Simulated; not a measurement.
All-electron atom: Np+ in [Rn] 5f4 6d1 7s1 (the NIST ground configuration).

All-electron calculation, Dirac Kohn-Sham, PBE, spin-unpolarised, spherical densities, point nucleus; open shells fill j = l - 1/2 first. Program: a radial shooting solver on a logarithmic mesh with Libxc functionals.

Energy parts (hartree):
| part | energy |
|---|---|
| total | -28879.2594 |
| kinetic | 35663.9191 |
| electron-nucleus | -74784.3148 |
| Hartree | 10729.4021 |
| exchange-correlation | -488.2658 |

Orbitals (lengths in bohr, moments of r in powers of bohr; r(90%) holds 90 % of the orbital's charge):
orbital  occ.  eigenvalue (hartree)       <r^4>  r(90%)
1s1/2       2             -4371.130   1.843e-07  0.0249
2s1/2       2             -819.8508  0.00002489  0.0880
2p1/2       2             -790.5802  0.00001422  0.0762
2p3/2       4             -642.0334  0.00002735  0.0899
3s1/2       2             -207.8549   0.0008853   0.214
3p1/2       2             -194.6035   0.0007504   0.206
3p3/2       4             -160.2760    0.001208   0.232
3d3/2       4             -139.4864   0.0007628   0.207
3d5/2       6             -132.5689   0.0008737   0.214
4s1/2       2             -53.48603     0.01788   0.450
4p1/2       2             -47.50620     0.01818   0.453
4p3/2       4             -38.50774     0.02800   0.505
4d3/2       4             -29.04358     0.02922   0.512
4d5/2       6             -27.39542     0.03291   0.527
4f5/2       6             -14.95287     0.03450   0.534
4f7/2       8             -14.51936     0.03654   0.542
5s1/2       2             -12.12386      0.3194   0.922
5p1/2       2              -9.78766      0.3828   0.966
5p3/2       4              -7.63145      0.5951    1.08
5d3/2       4              -4.22300       1.003    1.23
5d5/2       6              -3.90254       1.145    1.27
5f5/2       4              -0.38341       13.37    2.26
5f7/2       0              -0.34820       15.86    2.35
6s1/2       2              -2.03967       7.732    2.05
6p1/2       2              -1.36306       12.67    2.32
6p3/2       4              -1.01225       22.46    2.68
6d3/2       1              -0.29905       158.8    4.39
6d5/2       0              -0.27675       195.2    4.62
7s1/2       1              -0.34420       354.5    5.36

The highest occupied level is 6d3/2 at -8.138 eV. The configuration is held as typed, so some empty levels lie below it. For comparison, the ionisation energy in NIST's Atomic Spectra Database is 11.5 eV (semi-empirical). In exact Kohn-Sham theory the highest level is minus the ionisation energy, but local and semilocal functionals leave it too shallow, through self-interaction and a potential that decays too fast; potentials with the right tail come closer. The density falls to 0.001 e/bohr^3 at r = 4.73 bohr. Summed over all electrons, <r^2> = 78.45 bohr^2, which gives a Langevin (diamagnetic) susceptibility term of -62.1 x 10^-6 cm^3/mol.

Beside tabulated values, note that spin-unpolarised runs miss the spin-polarisation part of the exchange energy of open shells.

Timing: the run behind this took 0.32 s on one thread (processor not recorded).
